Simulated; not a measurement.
Values are calculated unless marked as measured or tabulated.
Species: Bi+. Configuration: [Hg] 6p2. Code: a radial shooting solver on a logarithmic mesh with Libxc functionals. Model: scalar-relativistic Kohn-Sham, PW91, spin-unpolarised, spherical densities, point nucleus.

Unscreened Slater integrals over Kohn-Sham orbitals (hartree). Empty in this configuration: 7s.

integral       value
F0(6p,6p)    0.32279
F2(6p,6p)    0.17409
F0(6p,6s)    0.36150
G1(6p,6s)    0.21835
F0(6p,5d)    0.40079
F2(6p,5d)    0.12194
G1(6p,5d)   0.046196
G3(6p,5d)   0.039081
F0(6p,5p)    0.41101
F2(6p,5p)   0.091796
G0(6p,5p)   0.015077
G2(6p,5p)   0.020356
F0(6p,7s)    0.19833
G1(6p,7s)   0.026512
F0(6s,6s)    0.42487
F0(6s,5d)    0.50437
G2(6s,5d)    0.10368
F0(6s,5p)    0.52491
G1(6s,5p)   0.039879
F0(6s,7s)    0.20529
G0(6s,7s)  0.0099369
F0(5d,5d)    0.73336
F2(5d,5d)    0.38356
F4(5d,5d)    0.25643
F0(5d,5p)    0.81877
F2(5d,5p)    0.41462
G1(5d,5p)    0.50628
G3(5d,5p)    0.31550
F0(5d,7s)    0.21437
G2(5d,7s)  0.0093900
F0(5p,5p)    0.94823
F2(5p,5p)    0.51169
F0(5p,7s)    0.21703
G1(5p,7s)  0.0047547
F0(7s,7s)    0.16451

Derived for the open shells (J is the average intra-shell exchange parameter used in DFT+U). 6p: J = F2/5 = 0.03482 hartree.

Run time: the calculation behind this took 0.26 s of wall time on one thread of Arm Neoverse N1. The host was shared, so the time is rough.
